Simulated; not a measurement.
Consider the redistribution: `N[SiH](O)C=S` + `O[SiH2]S` → `N[SiH](O)S` + `O[SiH2]C=S`.

Computed with an electronic-structure code on PBE0-D4/def2-TZVP structures; ΔE is electronic, products minus reactants. CCSD(T)/CBS adds triple-zeta CCSD(T) − MP2 to the extrapolated MP2 energy (def2 sets, frozen cores). DFT in def2-TZVPP. Each species was taken in one conformer, which may not be the lowest.

Question: Is it downhill or uphill in electronic energy at CCSD(T)/CBS, and by how much? (An estimate is asked.)

Answer: Computed: Nearly level: ΔE = -0.03 eV.

Question: What do these levels give: BLYP-D4, r2SCAN-D4, CAM-B3LYP-D4, MP2/def2-SVP, SCS-MP2/def2-TZVPP, CCSD(T)/def2-TZVPP? (Estimate.)

Answer: the program gave: BLYP-D4 -0.05, r2SCAN-D4 -0.06, CAM-B3LYP-D4 -0.03, MP2/def2-SVP -0.01, SCS-MP2/def2-TZVPP 0.00, CCSD(T)/def2-TZVPP -0.02 eV.

Largest T1 diagnostic among the species: 0.015.

Leaving LDA and LC-ωPBE aside and taking each functional with its dispersion term where it has one, the values, not all of them listed here, spread over 0.05 eV, from revPBE-D4 to B2PLYP. LDA lies −0.06 eV from PBE without D4. In def2-TZVPP, CCSD(T) changes the Hartree–Fock value by −0.03 eV (the triples alone add −0.01 eV) and MP2 changes it by −0.04 eV.

Wall-clock times of runs on species here (7 to 10 atoms): revPBE-D4/def2-TZVPP single point (4 runs), 1.9 to 3.2 s each; PBE0-D4/def2-TZVP vibrational analysis (4 runs), 1.9 to 2.4 min each. They ran on 2 to 4 threads of AMD EPYC 7571 or Arm Neoverse V1. The hosts were shared with other jobs. The program was a development build.
